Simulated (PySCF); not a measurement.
Species: Mo(SMe2)(CO)5, C7H6MoO5S (singlet state).
Bonds: Mo1–S2, Mo1–C11, Mo1–C13, Mo1–C15, Mo1–C17, Mo1–C19, S2–C3, S2–C4, C11–O12, C13–O14, C15–O16, C17–O18, C19–O20. Hydrogens: H5, H6, H7 on C3; H8, H9, H10 on C4.

Method: PySCF 2.14.0, PBE0-D3(BJ)/def2-SVP geometry optimisation, gas phase, def2 core potentials past Kr.

Q: List the bond lengths and angles at this level.

A: 
| bond | length (bohr) |
| --- | --- |
| Mo1–S2 | 4.844 |
| Mo1–C11 | 3.747 |
| Mo1–C13 | 3.872 |
| Mo1–C15, Mo1–C17, Mo1–C19 | 3.851 |
| S2–C3, S2–C4 | 3.414 |
| C3–H5 and 5 like bonds | 2.076 |
| C11–O12 | 2.172 |
| C13–O14 and 3 like bonds | 2.165 |

Bonds in one row agree within 0.02 bohr and their mean is given. A selection of angles:
| angle | degrees |
| --- | --- |
| S2–Mo1–C11 | 179.5 |
| S2–Mo1–C13 | 89.6 |
| S2–Mo1–C17 | 90.9 |
| C11–Mo1–C13 | 89.9 |
| C13–Mo1–C15 | 179.5 |
| C13–Mo1–C17 | 89.9 |
| C15–Mo1–C19 | 90.6 |
| Mo1–S2–C3 | 107.8 |
| C3–S2–C4 | 99.3 |
| Mo1–C11–O12 | 179.5 |
| Mo1–C13–O14 | 178.6 |

S2 (sulfur bonded to 2 C and Mo) is pyramidal (angles 107.8°, 107.8° and 99.3°, sum 315.0°, 0.80 Å off the plane of its three neighbours). Mo1 (molybdenum bonded to 5 C and S) is octahedral (the three widest angles are 179.5°, 179.5° and 178.7°, the others run from 89.3° to 90.9°). Of the pairs four or more bonds apart, H10···C17 is among the closest relative to their van der Waals radii: 2.91 Å, 100 % of the sum of Bondi's values. The 5 C–Mo bonds span 1.983 Å (Mo1–C11) to 2.049 Å (Mo1–C13), a spread of 0.066 Å.

Point group: near Cs, missed by 0.11 Å at most; the miss may be what the optimiser left on a soft mode. Whether it is a minimum is left open (no frequencies).

Time and hardware: the PBE0-D3(BJ)/def2-SVP geometry optimisation behind this (20 atoms in its input) took 8.3 min of wall time on 2 threads of Intel Xeon Platinum 8259CL, with a peak memory of 1.7 GiB. The host was shared with other jobs.
